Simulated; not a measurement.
Results of a calculation; reference values are marked as such.
Ionisation ladder of molybdenum, from Mo22+ to Mo41+. Each ion is in the ground configuration listed by NIST, and IE = E(next ion) - E(this ion), with E = 0 for the bare nucleus. Code: a radial shooting solver on a logarithmic mesh with Libxc functionals. Model: Dirac Kohn-Sham, relativistic LDA (MacDonald-Vosko exchange, VWN5 correlation), spin-unpolarised, spherical densities, finite nucleus; open shells fill j = l - 1/2 first; Fermi nuclear charge, rms radius 4.4091 fm.

species  configuration  E (hartree)  IE, Delta-SCF (eV)  -e(HOMO) (eV)   HOMO  IE, NIST (eV)       kind  error (eV)
Mo22+         [Ar] 3d2  -3754.17248              1016.8         984.29  3d3/2           1019     theory        -2.2
Mo23+         [Ar] 3d1  -3716.80752              1082.7         1049.5  3d3/2           1082     theory        +0.7
Mo24+             [Ar]  -3677.02084              1264.7         1234.6  3p3/2           1263  semi-emp.        +1.7
Mo25+     [Ne] 3s2 3p5  -3630.54546              1325.2         1294.8  3p3/2           1320  semi-emp.        +5.6
Mo26+     [Ne] 3s2 3p4  -3581.84585              1386.4         1355.7  3p3/2           1385  semi-emp.        +1.3
Mo27+     [Ne] 3s2 3p3  -3530.89671              1448.2         1417.2  3p3/2           1462  semi-emp.       -13.8
Mo28+     [Ne] 3s2 3p2  -3477.67542              1537.0         1505.2  3p1/2           1537  semi-emp.        0.0
Mo29+     [Ne] 3s2 3p1  -3421.19078              1600.9         1568.9  3p1/2           1587  semi-emp.       +13.9
Mo30+         [Ne] 3s2  -3362.35988              1730.5         1700.4  3s1/2           1730  semi-emp.        +0.4
Mo31+         [Ne] 3s1  -3298.76391              1788.7         1760.4  3s1/2         1790.9  semi-emp.        -2.2
Mo32+             [Ne]  -3233.03057              4253.6         4166.3  2p3/2           4259  semi-emp.        -5.4
Mo33+     [He] 2s2 2p5  -3076.71282              4429.9         4341.4  2p3/2           4430  semi-emp.        -0.1
Mo34+     [He] 2s2 2p4  -2913.91806              4608.3         4518.7  2p3/2           4618  semi-emp.        -9.7
Mo35+     [He] 2s2 2p3  -2744.56611              4788.6         4698.2  2p3/2           4800  semi-emp.       -11.4
Mo36+     [He] 2s2 2p2  -2568.58696              5095.3         5001.1  2p1/2           5084  semi-emp.       +11.3
Mo37+     [He] 2s2 2p1  -2381.33981              5283.8         5189.5  2p1/2           5287  semi-emp.        -3.2
Mo38+         [He] 2s2  -2187.16292              5547.3         5470.0  2s1/2           5548  semi-emp.        -0.7
Mo39+         [He] 2s1  -1983.30164              5694.2         5623.7  2s1/2         5713.2     theory       -19.0
Mo40+             [He]  -1774.04402               23817          23476  1s1/2        23810.7     theory        +6.4
Mo41+              1s1   -898.78241               24457          24153  1s1/2        24572.2     theory      -115.1

Reference values: NIST Atomic Spectra Database (exp. = measured, semi-emp. = semi-empirical, theory = theoretical value adopted there). Errors are taken from the NIST values before rounding. The ionisation energy per charge of the ion left behind rises most, in proportion, at Mo40+ ([He]), from 142.35 to 580.90 eV. Against the entries that are not theoretical the mean signed error is 0.0 % and the largest -0.9 %. Spin polarisation and multiplet splitting are left out, so open shells lie too high by an amount that depends on their filling.

Beside tabulated values, note that spin-unpolarised runs miss the spin-polarisation part of the exchange energy of open shells.

Timing: 20 timed runs behind this took 0.01 to 0.07 s of wall time each (median 0.04 s), on one thread (processor not recorded).
